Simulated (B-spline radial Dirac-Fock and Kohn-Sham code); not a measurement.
**Cm³⁺: photoemission with Cu Kα (8047.8 eV) photons**

System: the Cm³⁺ ion, configuration [Rn] 5f7.

Calculated with a radial atomic solver, using independent-particle photoionisation in a Dirac-Hartree-Slater potential with a Latter tail, all multipoles, thresholds from Dirac-Fock ΔSCF. The asymmetry parameter β is from the dipole term alone. Kinetic energies are from the vacuum level. Open shells are spread statistically over j, without multiplet splitting.

```
subshell  electrons  binding (eV)  kinetic (eV)  σ (kb)     β
      3s          2        6379.8        1668.0    7.47  1.70
   3p1/2          2        5981.2        2066.6    11.3  1.42
   3p3/2          4        4881.2        3166.6    25.6  1.51
   3d3/2          4        4261.4        3786.4    26.3  1.24
   3d5/2          6        4046.5        4001.3    34.0  1.24
      4s          2        1725.9        6321.9    2.59  1.77
   4p1/2          2        1543.3        6504.5    3.42  1.68
   4p3/2          4        1247.8        6800.0    6.81  1.73
   4d3/2          4         958.7        7089.1    5.44  1.42
   4d5/2          6         905.2        7142.6    7.01  1.31
   4f5/2          6         522.7        7525.1    1.43  0.94
   4f7/2          8         508.7        7539.1    1.72  0.90
      5s          2         423.8        7624.0   0.731  1.78
   5p1/2          2         348.7        7699.1   0.890  1.71
   5p3/2          4         276.3        7771.5    1.69  1.76
   5d3/2          4         163.6        7884.2    1.10  1.44
   5d5/2          6         152.7        7895.1    1.41  1.31
   5f5/2          3         35.84        8012.0  0.0857  0.93
   5f7/2          4         34.45        8013.3   0.101  0.89
      6s          2         88.94        7958.9   0.154  1.78
   6p1/2          2         64.35        7983.5   0.162  1.71
   6p3/2          4         51.56        7996.2   0.282  1.77
```

Branching ratios of the spin-orbit partners (statistical value in brackets): 3p 2.26 (2.00), 3d 1.29 (1.50), 4p 1.99 (2.00), 4d 1.29 (1.50), 4f 1.20 (1.33), 5p 1.90 (2.00), 5d 1.27 (1.50), 5f 1.18 (1.33), 6p 1.74 (2.00).
